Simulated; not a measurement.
The first iterations of a band of C3H4BrCl (9 atoms, charge 0, multiplicity 1).

Theory: RKS r2SCAN-D4/def2-SVP.

```
movable images  : 7
climbing image  : yes
spring          : 5.0 eV/Å²
optimiser       : quadratic models (default)
start path      : through a guess of the saddle point
force threshold : 0.03 eV/Å
iteration limit : 60
end points      : relaxed
```

Initial state:

```xyz
9
Properties=species:S:1:pos:R:3
C 0.035 0.620 1.328
C -0.500 0.018 0.260
C 0.314 -0.429 -0.897
Cl 0.092 -2.181 -1.191
Br -0.187 0.602 -2.506
H -0.589 0.938 2.167
H 1.111 0.816 1.398
H -1.575 -0.178 0.187
H 1.388 -0.251 -0.764
```

Final state:

```xyz
9
Properties=species:S:1:pos:R:3
C 0.390 0.188 1.155
C -0.362 0.351 -0.122
C -0.223 -0.401 -1.224
Cl 0.886 -1.726 -1.353
Br -1.246 -0.086 -2.787
H -0.305 0.018 1.994
H 0.952 1.107 1.393
H -1.102 1.156 -0.183
H 1.097 -0.651 1.110
```

| iteration | highest image above the first end (eV) | largest band force component (eV/Å) |
| --- | --- | --- |
| 1 | 6.166 | 8.300 |
| 2 | 4.646 | 4.059 |
| 3 | 3.560 | 2.965 |
| 4 | 3.015 | 1.292 |

Task: Does the band converge within its limit, and where does its top end?

Result: The forces met the threshold. It ended after 14 iterations with the highest image 3.555 eV above the first end. Neighbouring images differ by up to 1.8 eV, so the band resolves the path poorly. A vibrational analysis at the climbing image gives one clearly imaginary mode, 1761i cm⁻¹: a first-order saddle point. The orbitals stay closed-shell, which can raise the energy where a bond breaks towards radicals; this wasn't checked here.

Time of the run: 2.3 min on 2 threads of AMD EPYC 9R45 96-Core Processor (Zen 5), with other jobs on the host, peak memory 0.2 GiB.
